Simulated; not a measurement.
Input (r2SCAN/def2-TZVPD):

Input:
```yaml
crystal:
  periodic: [false, false, false]
  atoms:
    - {symbol: Rb, position_ang: [-0.00000000, -0.00000000, -0.90239267]}
    - {symbol: Cl, position_ang: [0.00000000, 0.00000000, 1.96403109]}
basis:
  gaussian:
    orbitals: def2-TZVPD
hamiltonian:
  xc: {name: r2SCAN}
magnetization: {spin_polarized: true, initial_magnetization: 2}
```

Output:

```
WARN dft: RAYON_NUM_THREADS=1 ignored (pool sized by the plan → 1); use --threads N
Functional definition: r2SCAN
integrals: 0.03 GiB planned
604 factors; their error is unknown
mean field: 0.27 GiB planned
mean field evaluation 1: about -13175.5331 eV, gradient 5.8e0 eV
mean field evaluation 2: about -13175.6924 eV, gradient 2.7e0 eV
mean field evaluation 4: about -13175.7274 eV, gradient 2.0e-1 eV
mean field evaluation 8: about -13175.7245 eV, gradient 4.8e-3 eV
mean field evaluation 16: about -13175.7245 eV, gradient 4.1e-5 eV
mean field evaluation 32: about -13175.7251 eV, gradient 1.6e-3 eV
mean field evaluation 64: about -13174.0345 eV, gradient 8.2e0 eV
mean field -13175.72452264 eV, -484.1989453803 hartree, gradient 4.8e-6 eV, S^2 2.006050; 5 other end points of the search recorded, 0 dependent functions left out
reference -13175.72458180 eV, -484.1989475544 hartree; 14, 12 occupied and 65, 67 virtual orbitals, 604 factors
Total energy: -13175.72458180 eV, -484.1989475544 hartree
```
